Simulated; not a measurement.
Input:

Input:
```yaml
crystal:
  periodic: [false, false, false]
  atoms:
    - {symbol: Ba, position_ang: [-0.00000000, -0.00000000, -0.31928863]}
    - {symbol: O, position_ang: [0.00000000, 0.00000000, 1.88015449]}
    - {symbol: H, position_ang: [0.00000000, 0.00000000, 2.83892715]}
basis:
  gaussian:
    orbitals: def2-TZVPD
hamiltonian:
  xc: {name: BHLYP}
total_charge: 1
```

**Question.** Which total energy does the run end on?

**Answer.** -101.10347 Eh (BHLYP/def2-TZVPD). The basis has 89 functions.

This state (charge 1, singlet) is run at the relaxed geometry of the species with charge 0 and multiplicity 2.
